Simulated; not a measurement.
Consider the substitution at a C–C bond: `CC(C)O[SiH2]Cl` + `[NH2][Al]([NH2])[OH]` → `C[O][Al]([NH2])[NH2]` + `CCO[SiH2]Cl`.

Calculated with an electronic-structure code (gas phase, PBE0-D4/def2-TZVP geometries, no zero-point term in ΔE). CCSD(T)/CBS adds triple-zeta CCSD(T) − MP2 to the extrapolated MP2 energy (def2 sets, frozen cores). This one scheme is used for every species. DFT in def2-TZVPP. B3LYP here is the variant with VWN-RPA as its local correlation; programs differ in this. Each species was taken in one conformer, which may not be the lowest.

`CC(C)O[SiH2]Cl`:

Z-matrix (Å, degrees):
```
C
C 1 1.512
H 1 1.092 2 110.5
H 1 1.093 2 110.0 3 119.8
H 1 1.091 2 110.8 3 -120.3
C 2 1.513 1 112.8 3 -59.5
O 2 1.431 1 108.0 3 -180.0
H 2 1.100 1 108.9 3 61.7
H 6 1.093 2 110.0 1 -59.9
H 6 1.091 2 110.8 1 -179.8
H 6 1.092 2 110.4 1 59.9
Si 7 1.623 2 124.3 1 -129.0
Cl 12 2.061 7 111.8 2 -67.2
H 12 1.475 7 107.0 2 174.5
H 12 1.483 7 111.2 2 50.4
```

`[NH2][Al]([NH2])[OH]`:

```xyz
9

N    -0.723    1.512   -0.355
Al   -0.128   -0.040    0.232
N     1.066   -0.971   -0.682
O    -0.760   -0.585    1.710
H    -0.447    1.965   -1.210
H    -1.401    2.071    0.136
H     1.468   -0.686   -1.559
H     1.443   -1.861   -0.404
H    -0.517   -1.405    2.132
```

`C[O][Al]([NH2])[NH2]`:

Z-matrix (Å, degrees):
```
C
O 1 1.391
H 1 1.096 2 110.6
H 1 1.096 2 110.3 3 119.0
H 1 1.099 2 113.0 3 -120.6
Al 2 1.688 1 135.9 3 116.1
N 6 1.762 2 117.1 1 179.0
N 6 1.767 2 121.0 1 -1.0
H 7 1.005 6 125.8 2 179.3
H 7 1.006 6 123.7 2 -0.5
H 8 1.006 6 124.7 2 -1.1
H 8 1.006 6 125.3 2 179.1
```

`CCO[SiH2]Cl`:

Z-matrix (Å, degrees):
```
C
C 1 1.507
H 1 1.091 2 110.5
H 1 1.092 2 110.7 3 120.1
H 1 1.093 2 110.2 3 -119.9
O 2 1.421 1 109.2 3 -59.5
H 2 1.098 1 110.5 3 179.7
H 2 1.096 1 110.6 3 60.7
Si 6 1.625 2 124.4 1 -170.1
Cl 9 2.058 6 111.1 2 -63.1
H 9 1.475 6 106.9 2 178.6
H 9 1.483 6 111.3 2 54.7
```

```tsv
level	ΔE (kJ/mol)	difference from CCSD(T)/CBS
PBE-D4	71.7	-8.3
r2SCAN-D4	74.3	-5.7
PBE0-D4	73.1	-6.9
B3LYP-D4	67.9	-12.1
ωB97X-V	71.4	-8.6
ωB97M-V	75.1	-4.9
B2PLYP	69.6	-10.4
PBE	68.0	-12.0
r2SCAN	73.3	-6.7
PBE0	69.9	-10.1
B3LYP	62.0	-18.0
HF/def2-TZVPP	57.6	-22.4
MP2/def2-TZVPP	83.6	3.6
SCS-MP2/def2-TZVPP	75.8	-4.2
CCSD/def2-TZVPP	74.7	-5.3
CCSD(T)/def2-TZVPP	77.1	-2.9
HF/def2-QZVPP	57.2	-22.8
MP2/def2-QZVPP	85.1	5.1
SCS-MP2/def2-QZVPP	77.4	-2.6
HF/CBS(def2)	57.1	-22.9
MP2/CBS(def2)	86.5	6.5
CCSD/CBS(def2)	77.7	-2.3
CCSD(T)/CBS	80.0	0
```

Largest T1 diagnostic among the species: 0.010.

In def2-TZVPP, CCSD(T) changes the Hartree–Fock value by +19.5 kJ/mol (the triples alone add +2.3 kJ/mol) and MP2 changes it by +26.0 kJ/mol. The D4 term adds +5.9 kJ/mol with B3LYP and +3.3 kJ/mol with PBE0; it sums over pairs of atoms, weighted by their polarisabilities, and B3LYP, whose exchange is more repulsive, gets the larger term.

CCSD(T)/CBS has its own doubt, a few kJ/mol and more with outer-core shells, so smaller differences from it don't rank the levels.

Wall times of runs on species here (9 to 15 atoms): PBE-D4/def2-TZVPP single point (4 runs), 2.3 to 11 s each on 2 to 4 threads, plus one NVIDIA H100 GPU for one of the runs; B3LYP-D4/def2-TZVPP single point (4 runs), 3.2 to 13 s each on 2 to 4 threads, plus one NVIDIA H100 GPU for one of the runs; wB97X-V/def2-TZVPP single point (4 runs), 6.5 to 15 s each on 2 to 4 threads, plus one NVIDIA H100 GPU for one of the runs; MP2/def2-QZVPP single point (3 runs), 7.5 to 43 s each on 2 to 4 threads, plus one NVIDIA H100 GPU for one of the runs; PBE0-D4/def2-TZVP relaxation (4 runs), 29 s to 2.9 min each on 2 to 4 threads, plus one NVIDIA H100 GPU for one of the runs; PBE0-D4/def2-TZVP vibrational analysis (3 runs), 2.7 to 5.1 min each on 2 to 4 threads. They ran on AMD EPYC 7R13 or Arm Neoverse N1 (where recorded). Some hosts and some GPUs were shared with other jobs. The program was a development build.
